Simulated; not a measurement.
Values are calculated unless marked as measured or tabulated.
Ionisation of Cf3+, [Rn] 5f9, to Cf4+, [Rn] 5f8, under several functionals. Scalar-relativistic Kohn-Sham, spin-unpolarised, spherical densities, finite nucleus; a radial shooting solver on a logarithmic mesh with Libxc functionals.

[
 {"functional": "OLYP", "E(Cf3+) (hartree)": "-32921.6793", "Exc (hartree)": "-539.6367", "IE (eV)": "41.183", "-e(HOMO) (eV)": "33.155", "<r> HOMO (bohr)": "1.118", "IE error (eV)": "+3.483"},
 {"functional": "PBE", "E(Cf3+) (hartree)": "-32911.3206", "Exc (hartree)": "-528.9209", "IE (eV)": "40.844", "-e(HOMO) (eV)": "32.871", "<r> HOMO (bohr)": "1.123", "IE error (eV)": "+3.144"},
 {"functional": "exchange-only r2SCAN", "E(Cf3+) (hartree)": "-32909.0343", "Exc (hartree)": "-522.8506", "IE (eV)": "39.221", "-e(HOMO) (eV)": "31.272", "<r> HOMO (bohr)": "1.124", "IE error (eV)": "+1.521"},
 {"functional": "exchange-only B88", "E(Cf3+) (hartree)": "-32907.3543", "Exc (hartree)": "-524.8686", "IE (eV)": "39.428", "-e(HOMO) (eV)": "31.502", "<r> HOMO (bohr)": "1.127", "IE error (eV)": "+1.728"},
 {"functional": "PBEsol", "E(Cf3+) (hartree)": "-32903.6310", "Exc (hartree)": "-521.3049", "IE (eV)": "40.876", "-e(HOMO) (eV)": "32.901", "<r> HOMO (bohr)": "1.123", "IE error (eV)": "+3.176"}
]

NIST Atomic Spectra Database: 37.7 eV (semi-empirical). Closest: exchange-only r2SCAN. The Delta-SCF values span 1.96 eV, the total energies 18.05 hartree. The highest occupied level is 5f. Spin polarisation and multiplet splitting are left out, so open shells lie too high by an amount that depends on their filling. Spin-orbit splitting is averaged out at the scalar-relativistic level.

Beside tabulated values, note that spin-unpolarised runs miss the spin-polarisation part of the exchange energy of open shells, and scalar-relativistic runs lack spin-orbit coupling.

Timing: 10 timed runs behind this took 0.19 to 0.23 s of wall time each (median 0.23 s), on one thread (processor not recorded).
